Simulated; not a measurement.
Values are calculated unless marked as measured or tabulated.
All-electron atom: Fe I in [Ar] 3d5.5 4s2 4d0.5 (fractional occupations, a model configuration).

Code: a radial shooting solver on a logarithmic mesh with Libxc functionals. Model: Dirac Kohn-Sham, PBEsol, spin-unpolarised, spherical densities, finite nucleus; open shells are shared between the two j in proportion to 2j + 1; Fermi nuclear charge, rms radius 3.7377 fm.

Energy parts (hartree):
| part | energy |
|---|---|
| total | -1271.09913 |
| kinetic | 1288.63667 |
| electron-nucleus | -3038.20698 |
| Hartree | 532.62755 |
| exchange-correlation | -54.15636 |

Orbitals (lengths in bohr, moments of r in powers of bohr):
orbital  occ.  eigenvalue (hartree)    <1/r>  small-component weight
1s1/2       2             -257.1066    25.96                8.73e-03
2s1/2       2             -30.31875    5.575                1.60e-03
2p1/2       2             -26.18365    5.523                1.59e-03
2p3/2       4             -25.72581    5.424                1.56e-03
3s1/2       2              -3.66586    1.756                3.51e-04
3p1/2       2              -2.45766    1.630                3.12e-04
3p3/2       4              -2.40035    1.607                3.06e-04
3d3/2     2.2              -0.48257    1.250                1.99e-04
3d5/2     3.3              -0.47663    1.244                1.97e-04
4s1/2       2              -0.30865   0.4750                3.74e-05
4d3/2     0.2              -0.01601  0.07894                9.62e-07
4d5/2     0.3              -0.01601  0.07888                9.62e-07

The highest occupied level is 4d5/2 at -0.436 eV. The density falls to 0.001 e/bohr^3 at r = 4.25 bohr. The electron density at the nucleus is 1.507e+04 e/bohr^3. Summed over all electrons, <r^2> = 157.6 bohr^2, which gives a Langevin (diamagnetic) susceptibility term of -125 x 10^-6 cm^3/mol.

Run time: the calculation behind this needed 0.14 s of wall time on one thread (processor not recorded).
